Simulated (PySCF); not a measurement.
Md⁷⁰⁺: fine-structure interval

Md⁷⁰⁺ [Ar] 3d10 4s2 4p1 [4p1/2^1, M_J = 1/2] → Md⁷⁰⁺ [Ar] 3d10 4s2 4p1 [4p3/2^1, M_J = 3/2], as a difference of total energies. Computed with PySCF 2.14 in an uncontracted even-tempered set (15 s from 14 bohr⁻², ratio 2.8; 14 p from 19 bohr⁻², ratio 2.8; 8 d from 33 bohr⁻², ratio 2.8; 4 f from 74 bohr⁻², ratio 3), with the two-component X2C-1e Hamiltonian. Correlated levels: [Ne] frozen; the 70 highest virtual spinors dropped. "Screened" scales the spin-orbit matrix elements by Boettger's factors to mimic the two-electron term; Breit and QED terms are absent.

| method | fine-structure interval (cm⁻¹) |
| --- | --- |
| GHF (screened spin-orbit) | 4242300 |
| GMP2 (screened spin-orbit) | 4237600 |
| GHF (bare spin-orbit) | 4350600 |
